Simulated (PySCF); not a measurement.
Al₂Br₆, singlet, geometry from GFN2-xTB (such geometries of metal compounds can be far from the true shape); DF-O3LYP/cc-pVDZ run with PySCF.

The PySCF input:
```python
from pyscf import gto, scf, dft

mol = gto.Mole()
mol.atom = '''
    Al    1.766349   -0.015742   -0.034429
    Al   -1.731907   -0.003355   -0.002372
    Br    0.023208    1.743163   -0.035876
    Br    2.719119    0.002993    1.990394
    Br    2.664124   -0.041040   -2.084182
    Br    0.011126   -1.761871    0.013627
    Br   -2.647337    0.035334    2.039213
    Br   -2.667156   -0.035588   -2.035338
'''
mol.basis = 'cc-pvdz'
mol.charge = 0
mol.spin = 0
mol.verbose = 4
mol.build()

mf = dft.RKS(mol)
mf.xc = 'o3lyp'
mf = mf.density_fit(auxbasis='def2-universal-jkfit')
mf.kernel()
mf.analyze()
```

Output, abridged:

```
PySCF version 2.14.0

[INPUT] verbose = 4
[INPUT] num. atoms = 8
[INPUT] num. electrons = 236
[INPUT] charge = 0
[INPUT] spin (= nelec alpha-beta = 2S) = 0
[INPUT] symmetry False subgroup None
[INPUT] Mole.unit = angstrom
[INPUT] Symbol           X                Y                Z      unit          X                Y                Z       unit  Magmom
[...]
nuclear repulsion = 3348.54653141248
number of shells = 46
number of NR pGTOs = 544
number of NR cGTOs = 198
basis = cc-pvdz
ecp = {}

******** <class 'pyscf.df.df_jk.DFRKS'> ********
method = DFRKS
initial guess = minao
damping factor = 0
level_shift factor = 0
DIIS = <class 'pyscf.scf.diis.CDIIS'>
diis_start_cycle = 1
diis_space = 8
diis_damp = 0
SCF conv_tol = 1e-09
SCF conv_tol_grad = None
SCF max_cycles = 50
direct_scf = False
XC library pyscf.dft.libxc version 7.1.2
    S. Lehtola, C. Steigemann, M. J. T. Oliveira, and M. A. L. Marques,  SoftwareX 7, 1–5 (2018)
XC functionals = o3lyp
    W.-M. Hoe, A. J. Cohen, and N. C. Handy,  Chem. Phys. Lett. 341, 319–328 (2001)
    A. J. Cohen and N. C. Handy,  Mol. Phys. 99, 607 (2001)
radial grids:
    Treutler-Ahlrichs [JCP 102, 346 (1995); DOI:10.1063/1.469408] (M4) radial grids

becke partition: Becke, JCP 88, 2547 (1988); DOI:10.1063/1.454033
pruning grids: <function nwchem_prune>
grids dens level: 3
symmetrized grids: False
atomic radii adjust function: <function treutler_atomic_radii_adjust>
small_rho_cutoff = 0
Set gradient conv threshold to 3.16228e-05
Initial guess from minao.
tot grids = 160904
******** <class 'pyscf.df.df.DF'> ********
auxbasis = def2-universal-jkfit
init E= -15927.9209624388
[...]
cycle= 1 E= -15933.2248630776  delta_E= -5.3  |g|= 0.425  |ddm|= 2.52
[...]
cycle= 2 E= -15933.144223717  delta_E= 0.0806  |g|= 0.664  |ddm|= 1.21
[...]
cycle= 3 E= -15933.2899010505  delta_E= -0.146  |g|= 0.0666  |ddm|= 0.721
[...]
cycle= 4 E= -15933.2912428313  delta_E= -0.00134  |g|= 0.0146  |ddm|= 0.0814
[...]
cycle= 5 E= -15933.2913025436  delta_E= -5.97e-05  |g|= 0.00156  |ddm|= 0.0149
[...]
cycle= 6 E= -15933.2913032122  delta_E= -6.69e-07  |g|= 0.000659  |ddm|= 0.00204
[...]
cycle= 7 E= -15933.2913033612  delta_E= -1.49e-07  |g|= 7.47e-05  |ddm|= 0.000674
[...]
cycle= 8 E= -15933.2913033628  delta_E= -1.53e-09  |g|= 2.36e-05  |ddm|= 0.000105
[...]
cycle= 9 E= -15933.291303363  delta_E= -1.78e-10  |g|= 2.17e-06  |ddm|= 2.96e-05
[...]
Extra cycle  E= -15933.291303363  delta_E= -4.73e-11  |g|= 3.16e-06  |ddm|= 6.29e-06
converged SCF energy = -15933.291303363
**** SCF Summaries ****
Total Energy =                      -15933.291303363002953
Nuclear Repulsion Energy =            3348.546531412476725
One-electron Energy =               -28859.086078746513522
Two-electron Energy =                 9577.248243971032934
Two-electron Coulomb Energy =        10166.110658903908188
DFT Exchange-Correlation Energy =     -588.862414932876163
HOMO-LUMO gap [eV] =                     6.156349968037327
**** MO energy ****
[...]
 ** Mulliken pop on meta-lowdin orthogonal AOs  **
 ** Mulliken pop  **
 ** Mulliken atomic charges  **
charge of    0Al =      0.66935
charge of    1Al =      0.66932
charge of    2Br =     -0.16585
charge of    3Br =     -0.25172
charge of    4Br =     -0.25176
charge of    5Br =     -0.16579
charge of    6Br =     -0.25172
charge of    7Br =     -0.25184
Dipole moment(X, Y, Z, Debye):  0.00133, -0.00057,  0.00905
```
